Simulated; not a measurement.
Level of theory: PBE0-D3(BJ)/def2-SVP. No frequencies were computed at this level.

Input:
```yaml
crystal:
  periodic: [false, false, false]
  atoms:
    - { symbol: C, position_ang: [-2.419248, -1.352677, -0.138695] }
    - { symbol: O, position_ang: [-1.669059, -0.159827, -0.143452] }
    - { symbol: C, position_ang: [-0.322283, -0.231513, -0.126097] }
    - { symbol: C, position_ang: [0.421838, -1.408221, -0.103204] }
    - { symbol: C, position_ang: [1.804437, -1.358767, -0.086827] }
    - { symbol: C, position_ang: [2.473581, -0.147877, -0.092789] }
    - { symbol: C, position_ang: [1.749646, 1.031022, -0.11546] }
    - { symbol: C, position_ang: [0.365458, 0.993506, -0.131996] }
    - { symbol: C, position_ang: [-0.44219, 2.258935, -0.156707] }
    - { symbol: F, position_ang: [-1.227438, 2.354236, -1.243798] }
    - { symbol: F, position_ang: [-1.253823, 2.37942, 0.908281] }
    - { symbol: F, position_ang: [0.325551, 3.361876, -0.160201] }
    - { symbol: H, position_ang: [-2.208875, -1.960209, -1.023923] }
    - { symbol: H, position_ang: [-3.460987, -1.038315, -0.155148] }
    - { symbol: H, position_ang: [-2.230816, -1.939275, 0.765393] }
    - { symbol: H, position_ang: [-0.073287, -2.365666, -0.098074] }
    - { symbol: H, position_ang: [2.362392, -2.282878, -0.069172] }
    - { symbol: H, position_ang: [3.55115, -0.11848, -0.079917] }
    - { symbol: H, position_ang: [2.253944, 1.984704, -0.120434] }
basis:
  gaussian: { orbitals: def2-svp }
hamiltonian:
  xc: pbe0
  dispersion: d3bj
relax:
  max_steps: 150
```

Output:

```
Functional definition: PBE0
2294 factors; integrals over basis functions are off by at most 3.8e-4 eV
mean field evaluation 1: about -18565.6451 eV, gradient 6.2e1 eV
mean field evaluation 2: about -18563.7428 eV, gradient 7.1e1 eV
mean field evaluation 4: about -18574.0620 eV, gradient 4.4e0 eV
mean field evaluation 8: about -18574.2128 eV, gradient 9.8e-2 eV
mean field evaluation 16: about -18574.2128 eV, gradient 3.5e-5 eV
mean field -18574.21278805 eV, -682.5897299071 hartree, gradient 3.5e-5 eV, S^2 0.000000; 0 other end points of the search recorded, 0 dependent functions left out
reference -18574.21281592 eV, -682.5897309315 hartree; 45, 45 occupied and 158, 158 virtual orbitals, 2294 factors
relax step   1: F+E_penalty+E_count = -18574.67294362 eV  Δ(F+E_penalty+E_count) = +0.000e0 eV  max|allowed force component| = 7.905e-1 eV/Å  Δτ_max = 0.0000 Å  (29 SCF iters, accepted)
these checks for a lower state are left out or cut short: starts, cluster_reference, orbital_swaps, neighbouring_geometries, increment
2294 factors; integrals over basis functions are off by at most 3.9e-4 eV
mean field -18574.25740807 eV, -682.5913696626 hartree, gradient 1.1e-5 eV, S^2 0.000000; 0 other end points of the search recorded, 0 dependent functions left out
reference -18574.25743603 eV, -682.5913706901 hartree; 45, 45 occupied and 158, 158 virtual orbitals, 2294 factors
relax step   2: F+E_penalty+E_count = -18574.71703481 eV  Δ(F+E_penalty+E_count) = -4.409e-2 eV  max|allowed force component| = 2.676e-1 eV/Å  Δτ_max = 0.0308 Å  (33 SCF iters, accepted)
these checks for a lower state are left out or cut short: starts, cluster_reference, orbital_swaps, neighbouring_geometries, increment
2294 factors; integrals over basis functions are off by at most 4.0e-4 eV
mean field evaluation 32: about -18574.2625 eV, gradient 1.2e-5 eV
mean field -18574.26245370 eV, -682.5915550861 hartree, gradient 1.2e-5 eV, S^2 0.000000; 0 other end points of the search recorded, 0 dependent functions left out
reference -18574.26248169 eV, -682.5915561150 hartree; 45, 45 occupied and 158, 158 virtual orbitals, 2294 factors
relax step   3: F+E_penalty+E_count = -18574.72165370 eV  Δ(F+E_penalty+E_count) = -4.619e-3 eV  max|allowed force component| = 6.439e-2 eV/Å  Δτ_max = 0.0136 Å  (33 SCF iters, accepted)
these checks for a lower state are left out or cut short: starts, cluster_reference, orbital_swaps, neighbouring_geometries, increment
2294 factors; integrals over basis functions are off by at most 4.0e-4 eV
mean field -18574.26262177 eV, -682.5915612628 hartree, gradient 2.1e-5 eV, S^2 0.000000; 0 other end points of the search recorded, 0 dependent functions left out
reference -18574.26264976 eV, -682.5915622913 hartree; 45, 45 occupied and 158, 158 virtual orbitals, 2294 factors
relax step   4: F+E_penalty+E_count = -18574.72178176 eV  Δ(F+E_penalty+E_count) = -1.281e-4 eV  max|allowed force component| = 1.021e-2 eV/Å  Δτ_max = 0.0022 Å  (25 SCF iters, accepted)
these checks for a lower state are left out or cut short: starts, cluster_reference, orbital_swaps, neighbouring_geometries, increment
2294 factors; integrals over basis functions are off by at most 4.0e-4 eV
mean field -18574.26263422 eV, -682.5915617201 hartree, gradient 3.6e-5 eV, S^2 0.000000; 0 other end points of the search recorded, 0 dependent functions left out
reference -18574.26266221 eV, -682.5915627486 hartree; 45, 45 occupied and 158, 158 virtual orbitals, 2294 factors
relax step   5: F+E_penalty+E_count = -18574.72178861 eV  Δ(F+E_penalty+E_count) = -6.848e-6 eV  max|allowed force component| = 3.068e-3 eV/Å  Δτ_max = 0.0007 Å  (21 SCF iters, accepted)
2294 factors; integrals over basis functions are off by at most 4.0e-4 eV
mean field -18574.26263422 eV, -682.5915617201 hartree, gradient 3.6e-5 eV, S^2 0.000000; 1 other end points of the search recorded, 0 dependent functions left out
reference -18574.26266221 eV, -682.5915627486 hartree; 45, 45 occupied and 158, 158 virtual orbitals, 2294 factors
Total energy: -18574.72181660 eV, -682.6084363613 hartree
Atom 0 at    -2.410015    -1.364346    -0.138447 Å, force    -0.001900     0.001166    -0.000039 eV/Å
Atom 1 at    -1.674307    -0.171886    -0.143372 Å, force     0.001909    -0.000098     0.000018 eV/Å
Atom 2 at    -0.334244    -0.224565    -0.126325 Å, force    -0.000285     0.003068    -0.000038 eV/Å
Atom 3 at     0.405357    -1.411196    -0.103371 Å, force     0.000843    -0.000334     0.000059 eV/Å
Atom 4 at     1.799114    -1.364661    -0.086819 Å, force     0.000181     0.000539    -0.000089 eV/Å
Atom 5 at     2.472066    -0.148106    -0.092810 Å, force     0.000512    -0.000500     0.000107 eV/Å
Atom 6 at     1.735555     1.035459    -0.115684 Å, force     0.000467    -0.000331    -0.000052 eV/Å
Atom 7 at     0.345227     1.010528    -0.132444 Å, force     0.000544    -0.000278     0.000023 eV/Å
Atom 8 at    -0.442411     2.292532    -0.157103 Å, force    -0.000343     0.000453    -0.000008 eV/Å
Atom 9 at    -1.213504     2.385888    -1.243729 Å, force    -0.000037    -0.000452    -0.000060 eV/Å
Atom 10 at    -1.239888     2.411062     0.907809 Å, force    -0.000041    -0.000447     0.000071 eV/Å
Atom 11 at     0.367584     3.359264    -0.159651 Å, force    -0.000187    -0.000479     0.000004 eV/Å
Atom 12 at    -2.192681    -1.981576    -1.027306 Å, force    -0.000265    -0.000321    -0.000803 eV/Å
Atom 13 at    -3.468081    -1.076041    -0.154789 Å, force    -0.001058    -0.001284     0.000000 eV/Å
Atom 14 at    -2.214711    -1.960563     0.769661 Å, force    -0.000286    -0.000303     0.000809 eV/Å
Atom 15 at    -0.100995    -2.376168    -0.098283 Å, force     0.000431    -0.000089    -0.000005 eV/Å
Atom 16 at     2.360900    -2.301714    -0.068968 Å, force    -0.000193    -0.000170     0.000015 eV/Å
Atom 17 at     3.562807    -0.115421    -0.079811 Å, force     0.000210    -0.000175    -0.000015 eV/Å
Atom 18 at     2.242219     2.001505    -0.120777 Å, force    -0.000501     0.000034     0.000003 eV/Å
Dipole moment:     0.087051    -0.750039     0.009844 e Å
```

Cost: about 2.2 core-minutes (a rough figure).
